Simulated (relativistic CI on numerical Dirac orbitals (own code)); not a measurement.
## Calculated levels, Ra LXXI

Computed by Dirac-Coulomb-Breit CI, orbitals from a KLI potential per configuration, model QED, unscaled Slater integrals (own radial code, finite nucleus).

CI space (outside the closed core [Ne]): 3s2 3p6, 3s2 3p5 3d, 3s 3p6 3d, 3s2 3p5 4s, 3s2 3p5 4p, 3s2 3p5 4d, 3s2 3p5 4f, 3s 3p6 4s, 3p6 3d 4p, 3s 3p6 4p, 3s 3p6 4d, 3s 3p6 4f, 3s2 3p5 5s, 3s2 3p5 5p, 3s2 3p5 5d, 3s2 3p5 5f, 3s2 3p5 5g, 3s 3p6 5s, 3s 3p6 5p, 3s2 3p5 6s, 3s 3p6 5d, 3s2 3p5 6p, 3p6 3d2, 3p5 3d3, 3p5 3d2 4s, 3p5 3d2 4p, 3p5 3d2 4d, 3p5 3d2 4f, 3p6 3d 4s, 3p5 3d 4s2, 3p5 3d 4s 4p, 3p5 3d 4s 4d, 3p5 3d 4s 4f. Double excitations out of closed p, d and f shells are left out; levels of such configurations are missing from the list, as are those of other unlisted configurations, and high levels can miss mixing partners. These lack a partner that the ground configuration has and come out too high: 3s2 3p5 5s, 3s2 3p5 5p, 3s2 3p5 5d, 3s2 3p5 5f, 3s2 3p5 5g.

| No. | Configuration | Term | J | E (eV) | % | Next component (%) | Landé g | Lifetime (s) |
| --- | --- | --- | --- | --- | --- | --- | --- | --- |
| 1 | 3s2 3p6 | 1S | 0 | 0.00 | 100 |  |  |  |
| 2 | 3s2 3p5 3d | 3P° | 0 | 297.97 | 100 |  |  |  |
| 3 | 3s2 3p5 3d | 3P° | 1 | 313.39 | 63 | 34 3D° | 1.122 | 5.45e-11 |
| 4 | 3s2 3p5 3d | 3F° | 3 | 316.34 | 55 | 38 1F° | 1.049 | 1.87e-01 |
| 5 | 3s2 3p5 3d | 3D° | 2 | 322.12 | 53 | 19 3F° | 1.052 | 2.50e-04 |
| 6 | 3s2 3p5 3d | 3F° | 4 | 482.51 | 100 |  | 1.232 | 3.84e-08 |
| 7 | 3s2 3p5 3d | 1D° | 2 | 489.93 | 47 | 43 3P° | 1.192 | 3.25e-08 |
| 8 | 3s2 3p5 3d | 3D° | 3 | 503.76 | 70 | 28 1F° | 1.218 | 2.98e-08 |
| 9 | 3s2 3p5 3d | 1P° | 1 | 540.90 | 57 | 23 3P° | 1.003 | 4.55e-13 |
| 10 | 3s2 3p5 3d | 3F° | 2 | 1118.84 | 74 | 21 1D° | 0.747 | 2.05e-10 |
| 11 | 3s2 3p5 3d | 3D° | 1 | 1165.83 | 46 | 40 1P° | 0.820 | 6.83e-14 |
| 12 | 3s2 3p5 3d | 3P° | 2 | 1296.47 | 46 | 37 3D° | 1.266 | 2.02e-10 |
| 13 | 3s2 3p5 3d | 3F° | 3 | 1302.63 | 43 | 34 1F° | 1.092 | 1.99e-10 |
| 14 | 3s 3p6 3d | 3D | 1 | 1410.61 | 100 |  | 0.481 | 4.80e-14 |
| 15 | 3s 3p6 3d | 3D | 2 | 1419.73 | 67 | 33 1D | 1.090 | 4.73e-14 |
| 16 | 3s 3p6 3d | 3D | 3 | 1585.62 | 100 |  | 1.314 | 4.78e-14 |
| 17 | 3s 3p6 3d | 1D | 2 | 1603.53 | 67 | 33 3D | 1.038 | 4.83e-14 |
| 18 | 3p6 3d2 | 3F | 2 | 2841.82 | 71 | 25 1D | 0.764 |  |
| 19 | 3p6 3d2 | 3P | 0 | 2873.94 | 66 | 34 1S |  |  |
| 20 | 3p6 3d2 | 3F | 3 | 3011.82 | 100 |  | 1.065 |  |
| 21 | 3p6 3d2 | 3P | 2 | 3025.72 | 50 | 27 1D | 1.156 |  |
| 22 | 3p6 3d2 | 1G | 4 | 3029.50 | 75 | 25 3F | 1.044 |  |
| 23 | 3p6 3d2 | 3P | 1 | 3032.78 | 100 |  | 1.484 |  |
| 24 | 3p5 3d3 | 3D° | 2 | 3144.96 | 28 | 17 5F° | 1.068 |  |
| 25 | 3p5 3d3 | 5D° | 1 | 3153.29 | 24 | 23 3P° | 1.020 |  |
| 26 | 3p5 3d3 | 3P° | 0 | 3157.09 | 49 | 43 5D° |  |  |
| 27 | 3p5 3d3 | 3F° | 3 | 3157.77 | 25 | 19 3G° | 1.045 |  |
| 28 | 3p6 3d2 | 3F | 4 | 3192.21 | 75 | 25 1G | 1.169 |  |
| 29 | 3p6 3d2 | 1D | 2 | 3204.49 | 47 | 46 3P | 1.191 |  |
| 30 | 3p6 3d2 | 1S | 0 | 3236.23 | 66 | 34 3P |  |  |
| 31 | 3p5 3d3 | 5F° | 3 | 3302.86 | 38 | 22 3D° | 1.250 |  |
| 32 | 3p5 3d3 | 5G° | 4 | 3310.00 | 34 | 22 3F° | 1.174 |  |
| 33 | 3p5 3d3 | 5S° | 2 | 3312.28 | 24 | 23 3P° | 1.421 |  |
| 34 | 3p5 3d3 | 5D° | 2 | 3316.94 | 41 | 28 3F° | 1.166 |  |
| 35 | 3p5 3d3 | 5D° | 1 | 3318.49 | 40 | 34 3D° | 0.977 |  |
| 36 | 3p5 3d3 | 3H° | 6 | 3319.49 | 42 | 26 3I° | 1.093 |  |
| 37 | 3p5 3d3 | 3G° | 5 | 3320.01 | 33 | 33 3H° | 1.126 |  |
| 38 | 3p5 3d3 | 3G° | 3 | 3321.74 | 42 | 20 3F° | 1.037 |  |
| 39 | 3p5 3d3 | 5D° | 0 | 3321.83 | 40 | 39 3P° |  |  |
| 40 | 3p5 3d3 | 3F° | 4 | 3322.57 | 28 | 23 3H° | 1.049 |  |
| 41 | 3p5 3d3 | 3G° | 4 | 3330.39 | 37 | 22 3F° | 1.078 |  |
| 42 | 3p5 3d3 | 3D° | 2 | 3333.04 | 33 | 23 5D° | 1.199 |  |
| 43 | 3p5 3d3 | 3S° | 1 | 3334.28 | 32 | 25 3P° | 1.626 |  |
| 44 | 3p5 3d3 | 3G° | 3 | 3334.91 | 26 | 24 3F° | 1.119 |  |
| 45 | 3p5 3d3 | 1H° | 5 | 3340.13 | 32 | 31 3G° | 1.056 |  |

Energies count from the lowest computed level; ° marks odd parity; lifetimes are radiative, by E1, M1, E2, M2, E3 decay to levels of this space only; some are left blank where a channel outside the calculation adds to the decay or the decay crosses a small, uncertain gap.

The mean weight of the leading LS term, summed over parents, in these 45 levels is 55 %, and that of the leading jj configuration (from the same eigenvectors) 99 %, so jj coupling describes them better and the LS labels are nominal.

At this charge energies of transitions that change n are usually good to better than 1 %, and those within a shell (Δn = 0) to a few per cent.

LS names give the leading component of a level, which can be under half, so a name can repeat, a term be missing and a line seem to break the LS rules.

Timing: the run behind this took 3.8 s (wall time) on one thread of AMD EPYC 7R43 (Zen 3). The host was shared, so the time is rough.
